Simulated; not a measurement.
Kinetic energies: the exact non-interacting value of the Kohn-Sham orbitals and orbital-free approximations, as 100 (|E| - |E exact|)/|E exact|, negative where the magnitude is too small. Species: C3+ [He] 2s1; P [Ne] 3s2 3p3; Ba+ [Xe] 6s1. Method: non-relativistic Kohn-Sham, r2SCAN, spin-polarised, spherical densities, point nucleus; meta-GGA in the generalised Kohn-Sham scheme; computed with a radial shooting solver on a logarithmic mesh with Libxc functionals. Every spin shell is full or empty, so the densities are truly spherical. Functionals are evaluated on that one density, not self-consistently.

| functional | C3+ | P | Ba+ |
|---|---|---|---|
| exact (hartree) | 34.7240 | 340.798 | 7883.46 |
| Thomas-Fermi | -9.85 | -7.34 | -5.14 |
| von Weizsacker | -5.41 | -38.04 | -59.93 |
| TF + vW/5 | +9.07 | +5.06 | +2.87 |
| LC94 | +0.46 | +0.23 | +0.05 |
| APBEK | +0.41 | +0.36 | +0.09 |
| revAPBEK | +1.24 | +0.73 | +0.26 |
| Perdew 92 | +0.68 | -0.44 | -0.68 |
| Thakkar | +0.67 | +0.04 | -0.63 |
| Pearson | -3.86 | -1.57 | -0.91 |
| LKT | +56.07 | +31.46 | +18.37 |
| PG1 | +48.76 | +25.55 | +14.40 |
| DePristo-Kress | 0.00 | +0.10 | -0.13 |
| Ernzerhof | +3.48 | +0.20 | -0.43 |

Time and hardware: 3 timed runs behind this needed 0.13 to 0.34 s of wall time each, on one thread (processor not recorded).
